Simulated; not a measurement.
Computed with an electronic-structure code on PBE0-D4/def2-TZVP structures; ΔE is electronic, products minus reactants. CBS: MP2 limit from def2 TZ/QZ plus the TZ coupled-cluster correction, frozen cores. DFT in def2-TZVPP. B3LYP here is the variant with VWN-RPA as its local correlation; programs differ in this. One conformer a species, not always the lowest.

`BC(=C)C` + `C=C(O)[SiH3]` → `BOC(=C)[SiH3]` + `C=CC`  (ligand exchange at a B–C bond)

Problem. Is it downhill or uphill in electronic energy at CCSD(T)/CBS, and by how much? (Estimate.)

Solution. The program gave: Downhill: ΔE = -29.1 kcal/mol.

Problem. What do these levels give: PBE-D4, B3LYP-D4, ωB97X-V, ωB97M-V, PBE, PBE0, MP2/def2-TZVPP, CCSD/def2-TZVPP, CCSD(T)/def2-TZVPP, MP2/def2-QZVPP, SCS-MP2/def2-QZVPP, CCSD/CBS(def2)? (An estimate is asked.)

Solution. The program gave: PBE-D4 -27.7, B3LYP-D4 -29.4, ωB97X-V -29.0, ωB97M-V -29.3, PBE -27.5, PBE0 -27.9, MP2/def2-TZVPP -29.1, CCSD/def2-TZVPP -29.6, CCSD(T)/def2-TZVPP -29.5, MP2/def2-QZVPP -28.9, SCS-MP2/def2-QZVPP -29.2, CCSD/CBS(def2) -29.2 kcal/mol.

Largest T1 diagnostic among the species: 0.014.

Wall times of runs on species here (9 to 12 atoms): PBE-D4/def2-TZVPP single point (4 runs), 1.1 to 3 s each on 2 to 4 threads; PBE0-D4/def2-TZVP vibrational analysis (3 runs), 38 s to 2.1 min each on 2 threads. They ran on AMD EPYC 7B13 or Arm Neoverse V2 (where recorded). Some hosts were shared, and the program was a development build.
